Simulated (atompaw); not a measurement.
Building the PAW (atompaw) potential for aluminium (Al) (PBEsol, non-relativistic).

atompaw 4.2.0.5 was run on this input:

```
Al 13
GGA-PBESOL loggrid 1500 logderivrange -10 5 376
3 3 0 0 0 0
3 1 1
0 0 0
c
v
v
v
v
2
1.35 1.00 1.25 0.90
n
n
y
-0.1
y
0.8
n
custom polynom gramschmidtortho besselshape
bessel
0.80
1.35
0.65
1.35
1.35
1.15
PWSCFOUT
UPFDX 0.0125d0 UPFXMIN -7.d0 UPFZMESH 13.d0
END
```

Command:

```bash
atompaw < Al.input > Al.log
```

The program printed (summary file):

```
Completed calculations for Al (AE)

 Exchange-correlation type: GGA, Perdew-Burke-Ernzerhof modified (PBEsol)

 Radial integration grid is logarithmic
 r0 =   6.0512684E-04 h =   7.8666489E-03   n =      1500 rmax =   8.0000000E+01

 Non-relativistic calculation

 AEatom converged in  31 iterations
   nz     =  13.00
   delta  =       1.568884956995E-17

 All Electron Orbital energies:
  n  l      occupancy      energy
  1  0      2.0000000E+00 -1.1057029E+02
  2  0      2.0000000E+00 -7.8938237E+00
  3  0      2.0000000E+00 -5.6538407E-01
  2  1      6.0000000E+00 -5.1140079E+00
  3  1      1.0000000E+00 -1.9825186E-01

 Total energy
   Total                    :     -483.47725688647785

 ---
 Completed calculations for Al (SC)

 Exchange-correlation type: GGA, Perdew-Burke-Ernzerhof modified (PBEsol)

 Radial integration grid is logarithmic
 r0 =   6.0512684E-04 h =   7.8666489E-03   n =      1500 rmax =   8.0000000E+01

 Non-relativistic calculation

 SCatom converged in   1 iterations
   nz     =  13.00
   delta  =       4.138769947095E-19

 Valence Electron Orbital energies:
  n  l      occupancy      energy
   2  0      2.0000000E+00 -7.8938237E+00
   3  0      2.0000000E+00 -5.6538407E-01
   2  1      6.0000000E+00 -5.1140079E+00
   3  1      1.0000000E+00 -1.9825186E-01

 Total energy
   Total                    :     -483.47725688539151
   Valence                  :     -177.16127759246532

 PAW parameters:
       lmax =            2
         rc =    1.3588854834762489
        irc =          982
   rc_shape =   0.99970569344245908
    rc_vloc =    1.2560375085004925
    rc_core =   0.90246446291730864
   Vloc: truncated form - Vps(r)=A.sin(qr)/r for r<rc
   Projector type: polynomial pseudization + Gram-Schmidt ortho.
   Bessel compensation charge shape zeroed at   9.9971E-01

 Number of basis functions     6
 No.   n  nodes  l      Energy         Cp coeff         Occ
  1    2    1    0   -0.7893824E+01  0.1000000E+01  0.2000000E+01
  2    3    2    0   -0.5653841E+00 -0.1522025E+01  0.2000000E+01
  3    2    0    1   -0.5114008E+01  0.1000000E+01  0.6000000E+01
  4    3    1    1   -0.1982519E+00  0.1714328E+01  0.1000000E+01
  5  999    0    2   -0.1000000E+00  0.1000000E+01  0.0000000E+00
  6  999    1    2    0.8000000E+00  0.3199731E-01  0.0000000E+00

 Eigenvalues of overlap operator (in the basis of projectors):
    1        6.04343569E-01
    2        6.36416577E-01
    3        5.50337680E+00
    4        2.49855323E+01
    5        4.25707000E+02
    6        2.63488497E+04

 Orbital leakage outside PAW augmentation regions
   orb  is_core?  %out_of_sphere
   1 0    T           0.00
   2 0    F           1.79
   3 0    F          91.90
   2 1    F           2.69
   3 1    F          96.38

 Summary of PAW energies
   Total valence energy     :   -177.16127901438659
   Smooth energy            :    157.09716774904757
   One center               :   -334.25844676343416
   Smooth kinetic           :     90.85443480619426
   Vloc energy              :     52.42298214637791
   Smooth exch-corr         :    -16.96305690076547
   One-center xc            :    -18.80619640889083
```

The run took about 0.45 s on one core of a shared server CPU.
